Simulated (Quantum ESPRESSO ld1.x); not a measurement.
Results of a calculation; reference values are marked as such.
All-electron atom: Np68+ in [Ne] 3s2 3p4 3d7 4p2 (not the ground configuration).

Level of theory: scalar-relativistic Kohn-Sham, relativistic LDA (MacDonald-Vosko exchange, VWN5 correlation), spin-unpolarised, spherical densities, point nucleus (ld1.x of Quantum ESPRESSO 7.5).

Energy parts (Ry):
part                       energy
total                  -47416.409
kinetic                 57348.092
electron-nucleus      -110282.942
Hartree                  5940.513
exchange-correlation     -422.072

Orbitals (lengths in bohr, moments of r in powers of bohr; r(max) is where P^2 peaks; r(90%) holds 90 % of the orbital's charge):
| orbital | occ. | eigenvalue (Ry) | <1/r> | r(90%) | r(max) | <r> |
|---|---|---|---|---|---|---|
| 1s | 2 | -9072.56 | 124.8 | 0.0250 | 0.008003 | 0.01348 |
| 2s | 2 | -1998.63 | 29.56 | 0.0880 | 0.04758 | 0.05634 |
| 2p | 6 | -1719.65 | 24.52 | 0.0859 | 0.04071 | 0.05254 |
| 3s | 2 | -746.141 | 11.32 | 0.206 | 0.1321 | 0.1409 |
| 3p | 4 | -667.023 | 9.913 | 0.213 | 0.1340 | 0.1435 |
| 3d | 7 | -606.813 | 9.196 | 0.197 | 0.1082 | 0.1289 |
| 4s | 0 | -380.106 | 5.723 | 0.384 | 0.2717 | 0.2717 |
| 4p | 2 | -349.322 | 5.179 | 0.401 | 0.2826 | 0.2814 |
| 4d | 0 | -324.976 | 4.865 | 0.397 | 0.2721 | 0.2735 |
| 4f | 0 | -307.519 | 4.638 | 0.357 | 0.2157 | 0.2446 |
| 5p | 0 | -214.631 | 3.186 | 0.645 | 0.4868 | 0.4630 |

The highest occupied level is 4p at -4752.8 eV. The configuration is held as typed, so some empty levels lie below it. Summed over all electrons, <r^2> = 0.4832 bohr^2, which gives a Langevin (diamagnetic) susceptibility term of -0.383 x 10^-6 cm^3/mol. The density falls to 0.001 e/bohr^3 at r = 0.70 bohr.

Timing: the run behind this took 1.5 s (wall time) on one thread (processor not recorded).
